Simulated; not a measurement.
Basis sets compared for Pd(allyl)(malonaldehydate) (C₆H₈O₂Pd). Total charge 0; singlet. Geometry PBE-D4/def2-SVP. The program on 4 threads of Intel Xeon on a shared host; times are rough, and most runs start from earlier orbitals.

```xyz
17

C    -1.354   -2.097   -0.264
C    -0.026   -2.542    0.002
C     1.003   -2.123   -0.890
C     1.344    2.179    0.101
C     0.179    2.823    0.561
C    -1.072    2.202    0.750
O     1.509    0.953   -0.207
O    -1.392    0.982    0.571
Pd   -0.028   -0.449   -0.091
H    -1.721   -2.024   -1.304
H    -2.131   -2.211    0.508
H     0.231   -2.962    0.991
H     0.807   -2.053   -1.975
H     2.058   -2.256   -0.605
H     2.252    2.819   -0.019
H     0.246    3.900    0.772
H    -1.906    2.859    1.099
```

In the def2 sets Pd takes a core potential; there is no spin–orbit coupling. The restricted singlet is unstable towards broken spin symmetry in Hartree–Fock (as tested in another run); at PBE-D4/def2-SVP, PBE-D4/def2-TZVP, PBE0-D4/def2-SVP, PBE0-D4/def2-TZVP this wasn't settled. No other spin state of charge 0 was run.

Binding counts from free atoms (C triplet, O triplet, Pd singlet, H doublet) in the same basis, without a counterpoise term.

```tsv
level	functions	energy (Eh)	HOMO (eV)	LUMO (eV)	binding per atom (eV)	wall time
PBE-D4/def2-SVP	183	-511.1038	-5.38	-2.06	4.69	2.2 s
PBE0-D4/def2-SVP	183	-511.0737	-6.47	-1.10	4.53	3.1 s
```

**Question.** Estimate the rows for PBE-D4/def2-TZVP (with forces), PBE0-D4/def2-TZVP.

**Answer.** 
| level | functions | energy (Eh) | HOMO (eV) | LUMO (eV) | binding per atom (eV) | wall time |
| --- | --- | --- | --- | --- | --- | --- |
| PBE-D4/def2-TZVP (with forces) | 336 | -511.5644 | -5.48 | -2.22 | 4.63 | 5.5 s |
| PBE0-D4/def2-TZVP | 336 | -511.5299 | -6.55 | -1.24 | 4.47 | 9 s |
